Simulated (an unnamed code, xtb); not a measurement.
# Ranking isomers of C4H10Se

6 gas-phase structures of C4H10Se, from a drawn sample of its isomers (lower ones may exist). Each was relaxed with GFN2-xTB; where two conformers were screened, the lower at r2SCAN-D4/def2-SVP is listed:

A. `CC(C)(C)[SeH]`, a singlet
B. `CC[C@H](C)[SeH]`, a singlet
C. `CCCC[SeH]`, a singlet
D. `C[Se]C(C)C`, a singlet
E. `CC(C)C[SeH]`, a singlet
F. `CCC[Se]C`, a singlet

Q: Make a reasoned guess at their ranking by r2SCAN-D4/def2-SVP single-point energy.

A: Calculated order at r2SCAN-D4/def2-SVP: A (0.0), B (1.7), E (1.9), C (3.2), D (3.8), F (4.9) kcal/mol. Less than 1 kcal/mol parts B and E; C and D, so the order within those pairs means little.

Energies above the lowest of each column, in kcal/mol; the last columns are at PBE-D3(BJ)/def2-SVP geometries (a dash: not run or not comparable):

| structure | GFN2-xTB | HF/STO-3G | r2SCAN-D4/def2-SVP | PBE-D3(BJ)/def2-SVP | CCSD(T)/def2-SVP + ΔMP2/def2-TZVPP |
| --- | --- | --- | --- | --- | --- |
| A | 0.0 | 5.3 | 0.0 | 0.0 | 0.0 |
| B | 1.4 | 4.0 | 1.7 | 0.8 | 2.5 |
| E | 0.9 | 3.9 | 1.9 | 1.2 | 2.5 |
| C | 2.5 | 3.8 | 3.2 | 2.3 | 4.2 |
| D | 4.9 | 0.9 | 3.8 | 3.0 | 2.7 |
| F | 5.0 | 0.0 | 4.9 | 3.5 | – |

CCSD(T)/def2-SVP + ΔMP2/def2-TZVPP puts A lowest of those it was run on; HF/STO-3G picks F. CCSD(T)/def2-SVP + ΔMP2/def2-TZVPP orders those it was run on as A (0.0), E (2.5), B (2.5), D (2.7), C (4.2) kcal/mol. Less than 1 kcal/mol parts E and B; B and D, so the order within those pairs means little. Flexible structures stand in one conformer each, not always the lowest. Frequencies (GFN2-xTB) were run for A, B, C, D, E alone. The ΔMP2 step shifts differences by up to 3.9 kcal/mol, which makes them less sure. ΔMP2 is the change of the MP2 energy from the smaller to the larger basis.

Over these structures GFN2-xTB departs from r2SCAN-D4/def2-SVP by 0.5 kcal/mol on average once a common shift is removed. The r2SCAN-D4/def2-SVP energy: about 1.4 s on a shared host (unnamed code).

Hardware used for the timed runs behind this: 4 threads of Arm Neoverse V2. The machines were shared with other jobs. The unnamed code was a development build.
